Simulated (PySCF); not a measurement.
A PySCF script (with the pyscf-properties extension) for the NMR shieldings of SMILES C[Se][Si](OC)(O)O, C₂H₈O₃SeSi, on a GFN2-xTB geometry:

```python
import basis_set_exchange as bse
import numpy as np
from pyscf import gto, dft
from pyscf.prop import nmr

atoms = """
C    -2.727306    0.329385   -0.237907
O    -1.740974   -0.570812   -0.657846
Si   -0.203842   -0.603485   -0.179983
O     0.574445   -1.692048   -1.095121
O    -0.076339   -1.068195    1.365821
Se    0.689945    1.482713   -0.469719
C     2.580594    0.974240   -0.384397
H    -2.340658    1.352640   -0.237116
H    -3.064323    0.075036    0.768304
H    -3.560282    0.256125   -0.936990
H     0.383720   -1.722782   -2.028704
H     0.724799   -1.478278    1.679551
H     2.822583    0.656063    0.625118
H     2.764353    0.169951   -1.089733
H     3.168870    1.847435   -0.648844
"""
names = dict.fromkeys(["C", "O", "Si", "Se", "H"], "pcSseg-1")
basis = {el: gto.basis.parse(bse.get_basis(n, elements=[el], fmt="nwchem")) for el, n in names.items()}
mol = gto.M(atom=atoms, basis=basis, charge=0, verbose=0)
mf = dft.RKS(mol, xc="PBE0")
mf.grids.level = 2
mf.grids.alignment = dft.numint.BLKSIZE   # the property module wants whole blocks of grid points
mf.conv_tol = 1e-9
mf.kernel()

calc = nmr.RKS(mf)   # GIAO
C = mf.mo_coeff
Co = C[:, mf.mo_occ > 0]
resp = mf.gen_response(singlet=True, hermi=2)
def vind(x):   # induced exchange potential for any number of trial vectors
    d = np.einsum("pi,xij,qj->xpq", C, 2 * x.reshape(-1, C.shape[1], Co.shape[1]), Co, optimize=True)
    return np.einsum("xpq,pi,qj->xij", resp(d - d.transpose(0, 2, 1)), C, Co, optimize=True).ravel()
mo1, _ = nmr.rhf.solve_mo1(calc, with_cphf=vind)
sigma = calc.kernel(mo1)
for i, s in enumerate(sigma):   # ppm
    print("%2d %-2s %9.2f" % (i, mol.atom_pure_symbol(i), np.trace(s) / 3))
```

Task: Give the expected output.

Result: 
```
 0 C     134.47
 1 O     292.67
 2 Si    388.32
 3 O     274.89
 4 O     272.91
 5 Se   2019.45
 6 C     180.13
 7 H      28.15
 8 H      27.79
 9 H      27.93
10 H      29.78
11 H      28.99
12 H      29.83
13 H      29.60
14 H      30.05
```

These numbers come from an equivalent density-fitted implementation of the same equations, which agrees with the script to about 0.01 ppm for H and up to a few tenths of a ppm for heavy atoms, so last digits may differ.

Relativistic effects, spin–orbit coupling among them, are left out; they matter for Se and for the light atoms bonded to it.

Size and cost of the density-fitted run: 190 basis functions, 43 s wall time on 1 thread of an Arm Neoverse V1, shared host; peak memory 0.78 GiB.
